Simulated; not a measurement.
A set of 12 reactions (hydrogenolysis), with CCSD(T)/CBS values in kJ/mol:

```json
{"reaction": "`OC[SiH2]O` + H₂ → `O[SiH3]` + CH₃OH", "ΔE": "-31.8"}
{"reaction": "`CC1CC1` + H₂ → `C1CC1` + CH₄", "ΔE": "-60.1"}
{"reaction": "`[CH3][AlH][O][SiH](F)F` + H₂ → `[CH3][AlH2]` + `O[SiH](F)F`", "ΔE": "158.1"}
{"reaction": "`BCBr` + H₂ → `CBr` + BH₃", "ΔE": "7.7"}
{"reaction": "`CC(C)(C)OC(C)(C)C` + H₂ → `CC(C)OC(C)(C)C` + CH₄", "ΔE": "-75.9"}
{"reaction": "`O[CH2][GeH3]` + H₂ → `[CH3][GeH3]` + H₂O", "ΔE": "-136.5"}
{"reaction": "`[F][In]([Cl])[O][SiH3]` + H₂ → `[F][InH][Cl]` + `O[SiH3]`", "ΔE": "9.1"}
{"reaction": "`[AlH2][SiH2][O][AlH][SiH3]` + H₂ → `[AlH2][SiH3]` + `O[SiH2][AlH2]`", "ΔE": "200.5"}
{"reaction": "`O/C([SiH3])=C/[SiH3]` + H₂ → `[SiH3]/C=C/[SiH3]` + H₂O", "ΔE": "-85.6"}
{"reaction": "`B[SiH2]C(B)F` + H₂ → `B[SiH2]CF` + BH₃", "ΔE": "8.6"}
{"reaction": "`[CH3][AlH][O][SiH](F)F` + H₂ → `F[SiH2]F` + `[CH3][AlH][OH]`", "ΔE": "134.7"}
{"reaction": "`C[SiH2]B(O)Cl` + H₂ → `OBCl` + `C[SiH3]`", "ΔE": "-44.2"}
```

Calculated with an electronic-structure code (gas phase, PBE0-D4/def2-TZVP geometries, no zero-point term in ΔE). CCSD(T)/CBS adds triple-zeta CCSD(T) − MP2 to the extrapolated MP2 energy (def2 sets, frozen cores). This one scheme is used for every species. Double bonds are as drawn, so ΔE can hold a change between cis and trans. Functionals use def2-TZVPP. B3LYP here is the variant with VWN-RPA as its local correlation; programs differ in this. Elements past krypton have def2 core potentials. For Br, Ge, In outer-core shells are correlated without core-valence functions, which leaves a few kJ/mol of doubt a bond. Scalar relativity is left out up to krypton. One conformer a species, not always the lowest. Close contacts that the SMILES don't draw, and that count in the energies: Br···B 2.32 Å in `BCBr`; H···Al 1.82 Å in `[AlH2][SiH2][O][AlH][SiH3]`; F···B 1.87 Å in `B[SiH2]C(B)F`.

Question: Give the mean, mean absolute and largest difference (level minus CCSD(T)/CBS, kJ/mol) for: PBE-D4, PBE0-D4, B3LYP-D4, ωB97X-V, B2PLYP, PBE, r2SCAN, PBE0, B3LYP, SCS-MP2/def2-TZVPP, CCSD/def2-TZVPP, HF/def2-QZVPP, HF/CBS(def2), MP2/CBS(def2). (An estimate is asked.)

Answer: the program gave:
| level | mean | mean absolute | largest |
| --- | --- | --- | --- |
| PBE-D4 | 6.0 | 12.5 | 31.2 |
| PBE0-D4 | 0.3 | 7.4 | -17.6 |
| B3LYP-D4 | -1.5 | 5.2 | 12.8 |
| ωB97X-V | -2.3 | 5.8 | 12.2 |
| B2PLYP | -6.5 | 7.7 | -20.1 |
| PBE | -0.8 | 11.6 | 23.7 |
| r2SCAN | 4.4 | 8.0 | 20.3 |
| PBE0 | -5.7 | 8.5 | -22.4 |
| B3LYP | -12.4 | 13.8 | -37.2 |
| SCS-MP2/def2-TZVPP | -3.9 | 4.6 | -11.6 |
| CCSD/def2-TZVPP | -7.9 | 7.9 | -18.6 |
| HF/def2-QZVPP | -31.2 | 31.3 | -79.0 |
| HF/CBS(def2) | -31.1 | 31.3 | -78.8 |
| MP2/CBS(def2) | 4.3 | 4.9 | 10.5 |

The largest T1 diagnostic in the set is 0.015, for `[F][In]([Cl])[O][SiH3]` (customary mark 0.02).

CCSD(T)/CBS is a level of theory with its own doubt, and the functionals carry their triple-zeta basis error, so these figures describe this set and don't rank the functionals.

Wall-clock times of runs on species here (2 to 27 atoms): PBE-D4/def2-TZVPP single point (32 runs), 0.1 to 14 s each on 2 to 5 threads, plus one NVIDIA H100 GPU for 2 of the runs; B3LYP-D4/def2-TZVPP single point (32 runs), 0.1 to 11 s each on 2 to 5 threads, plus one NVIDIA H100 GPU for 2 of the runs; wB97X-V/def2-TZVPP single point (32 runs), 0.15 to 15 s each on 2 to 5 threads, plus one NVIDIA H100 GPU for 2 of the runs; PBE0-D4/def2-TZVP relaxation (32 runs), 0.15 to 76 s each on 2 to 5 threads, plus one NVIDIA H100 GPU for 3 of the runs; MP2/def2-QZVPP single point (21 runs), 3.3 to 42 s each on 2 to 5 threads, plus one NVIDIA H100 GPU for 2 of the runs; PBE0-D4/def2-TZVP vibrational analysis (27 runs), 0.15 s to 5 min each on 2 to 4 threads, plus one NVIDIA H100 GPU for one of the runs. They ran on various AMD EPYC, Arm Neoverse and Intel Xeon processors (where recorded). Some hosts and some GPUs were shared, and the program was a development build.
